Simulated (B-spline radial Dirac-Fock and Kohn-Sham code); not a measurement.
**U: L2-M45M45 lines in intermediate coupling**

System: the free uranium atom, 1s2 2s2 2p6 3s2 3p6 3d10 4s2 4p6 4d10 4f14 5s2 5p6 5d10 5f3 6s2 6p6 6d3 (not the ground configuration).

Input file task.json (cfg lists n, l and occupation; rrms is the nuclear radius in fm):

```json
{"items": [{
  "Z": 92,
  "q": 0,
  "cfg": [[1, 0, 2], [2, 0, 2], [2, 1, 6], [3, 0, 2], [3, 1, 6], [3, 2, 10], [4, 0, 2], [4, 1, 6], [4, 2, 10], [4, 3, 14], [5, 0, 2], [5, 1, 6], [5, 2, 10], [5, 3, 3], [6, 0, 2], [6, 1, 6], [6, 2, 3]],
  "A": 238,
  "rrms": 5.8571,
  "do": ["binding", "quiet", "double"]
}]}
```

Run with: `python xray_run.py task.json out`

The computed values come from a B-spline atomic structure program: Dirac-Fock (average of configuration) total-energy differences with a finite nucleus, the Breit interaction including its frequency dependence, and self-energy and vacuum-polarisation corrections. The two-hole levels come from diagonalising the Coulomb interaction among the jj configurations; intensities are independent-particle Coulomb rates. Kinetic energies are from the vacuum level. Correlation energy is missing from these numbers. Open outer shells are spectators and are not coupled to the holes.

```
kinetic energy (eV)  J  leading jj holes (weight)  leading LS term (weight)  intensity (%)
            13360.5  0                M4M4 (1.00)                ³P0 (0.55)            1.9
            13390.9  2                M4M4 (1.00)                ³F2 (0.64)           17.5
            13555.7  4                M4M5 (1.00)                ¹G4 (0.84)           67.6
            13556.8  1                M4M5 (1.00)                ³P1 (1.00)            1.0
            13562.6  2                M4M5 (1.00)                ³P2 (0.51)            1.3
            13575.0  3                M4M5 (1.00)                ³F3 (1.00)            8.3
            13711.9  0                M5M5 (1.00)                ¹S0 (0.55)            0.2
            13737.7  2                M5M5 (1.00)                ¹D2 (0.49)            1.6
            13748.6  4                M5M5 (1.00)                ³F4 (0.84)            0.6
```

The strongest line, by its leading LS label ¹G4, lies at 13555.7 eV. The mean weight of the leading component is 1.00 in jj and 0.71 in LS coupling, so jj labels describe these levels better.
